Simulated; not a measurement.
Reactions of `[NH2][InH][NH2]`.

Calculated with an electronic-structure code (gas phase, PBE0-D4/def2-TZVP geometries, no zero-point term in ΔE). CCSD(T)/CBS adds triple-zeta CCSD(T) − MP2 to the extrapolated MP2 energy (def2 sets, frozen cores). This one scheme is used for every species, atoms too. Functionals use def2-TZVPP. No spin–orbit coupling; open shells (•) take unrestricted orbitals. Spin–orbit coupling would lower the free atoms: strongly for In. def2 core potentials past Kr. For Ga, In, Sn, Ta outer-core shells are correlated without core-valence functions, so the limit isn't a true one: a few kJ/mol of doubt a bond, and 10 to 20 or more in all where bonds break to atoms. Scalar relativity is left out up to krypton. Each species was taken in one conformer, which may not be the lowest.

```csv
reaction,PBE0-D4 (eV),ωB97M-V (eV),MP2/CBS(def2) (eV),CCSD/CBS(def2) (eV)
`[NH2][InH][NH2]` + `[CH3][Sn]([OH])([OH])[OH]` → `[CH3][In]([NH2])[NH2]` + `[OH][SnH]([OH])[OH]`,0.21,0.21,0.19,0.20
`[NH2][InH][NH2]` + `C[CH2][Ga]([F])[SH]` → `C[CH2][InH][NH2]` + `[NH2][Ga]([F])[SH]`,-0.08,-0.09,-0.08,-0.08
`[NH2][InH][NH2]` + H₂O → `[NH2][InH][OH]` + NH₃,-0.24,-0.25,-0.22,-0.23
`[NH2][InH][NH2]` → 5 H• + In• + 2 N•,23.55,23.97,24.07,23.59
`[NH2][InH][NH2]` + `NCC(O)=S` → `N[CH2][InH][NH2]` + `NC(O)=S`,0.03,0.13,0.23,0.22
`[NH2][InH][NH2]` + `[NH2][SnH]([OH])[Cl]` → `[NH2][In]([NH2])[OH]` + `[NH2][SnH2][Cl]`,0.07,0.09,0.04,0.05
`[NH2][InH][NH2]` + `[NH2][Ta]([NH2])(=[O])[Cl]` → `[NH2][InH][Cl]` + `[NH2][Ta]([NH2])([NH2])=[O]`,-0.30,-0.30,-0.18,-0.29
`[NH2][InH][NH2]` + HCl → `[NH2][InH][Cl]` + NH₃,-1.29,-1.26,-1.22,-1.23
`[NH2][InH][NH2]` + `CCCCS` → `C[CH2][InH][NH2]` + `NCCS`,0.65,0.69,0.76,0.75
`[NH2][InH][NH2]` + `C[O][In]([SH])[O]C(C)C` → `CC(C)[O][InH][NH2]` + `C[O][In]([NH2])[SH]`,-0.03,-0.02,-0.02,-0.03
```

Question: Give the CCSD(T)/CBS values in the same order. (Best estimate.)

Answer: Computed: 0.20, -0.07, -0.23, 24.02, 0.24, 0.04, -0.25, -1.21, 0.74, -0.02 eV.

Largest T1 diagnostic: 0.020, for `[NH2][Ta]([NH2])([NH2])=[O]`.

Wall times of runs on species here (2 to 19 atoms): PBE0-D4/def2-TZVPP single point (25 runs), 0.2 to 12 s each on 2 to 4 threads, plus one NVIDIA H100 GPU for 2 of the runs; PBE0-D4/def2-TZVP vibrational analysis (20 runs), 0.8 s to 7.2 min each on 2 to 4 threads, plus one NVIDIA H100 GPU for one of the runs. They ran on various AMD EPYC, Arm Neoverse and Intel Xeon processors (where recorded). Some hosts and some GPUs were shared with other jobs. The program was a development build.
